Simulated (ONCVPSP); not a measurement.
## Cutoff test, actinium (Ac), ONCV

```
Element                 : actinium (Ac)
Generator               : ONCVPSP 4.0.1
Type                    : optimised norm-conserving Vanderbilt (ONCV)
Functional              : PBE
Relativity              : scalar-relativistic
Frozen core             : [Xe] 4f14 5d10
Valence charge          : 11
Reference configuration : 6s2 6p6 6d1 7s2
Partial waves           : 6s+7s: rc 3.05 bohr, ncon 4, nbas 8, qcut 3 1/bohr, 2 projectors; 6p: rc 2.85 bohr, ncon 4, nbas 7, qcut 5.7 1/bohr, 2 projectors, debl 1.5 Ha; 6d: rc 3.00 bohr, ncon 4, nbas 8, qcut 2.7 1/bohr, 2 projectors, debl 3.2 Ha; f scattering state at 0.3 Ha: rc 3.05 bohr, ncon 3, nbas 7, qcut 4.2 1/bohr, 3 projectors, debl 0.5 Ha
Local potential         : polynomial inside 2.15 bohr (lpopt 5, dvloc0 6 Ha)
Core correction         : polynomial model core, fcfact 0.55
```

In the f channel the program set the typed energies aside and used 0.001, 0.501, 1.001 Ha.

Task: For each optimised wave give the share of its norm inside rc, the residual kinetic energy above qcut (Ha) and the cutoffs (Ha) for errors of 10, 1, 0.1 and 0.01 mHa per electron.

Result:

```
         wave  norm inside rc  residual KE  10 mHa  1 mHa  0.1 mHa     0.01 mHa
           6s           0.990      2.3e-05     2.0    2.6      3.5         12.3
           7s           0.174      2.6e-04     1.6    2.7      8.8         23.7
           6p           0.902      4.6e-08     3.1    8.2     10.6         12.4
p projector 2           0.157      1.2e-07     3.9    9.2     11.6         13.4
           6d           0.423      1.1e-03     2.6    3.8      7.5         22.2
d projector 2           0.213      6.5e-01     5.8    8.3     15.7         26.2
f projector 1           0.808      1.5e-03     7.5   10.6     74.0  not reached
f projector 2           0.227      5.6e-03     8.5   14.7     30.2         48.4
f projector 3           0.261      1.7e-02     9.3   15.5     39.3         73.5
```

The occupied waves need 8.2 Ha and 11 Ha for 1 and 0.1 mHa. 1 of 4 tests not solved or not reliable.

Timing: the ONCVPSP run behind this took 7.5 s of wall time on one thread (processor not recorded).
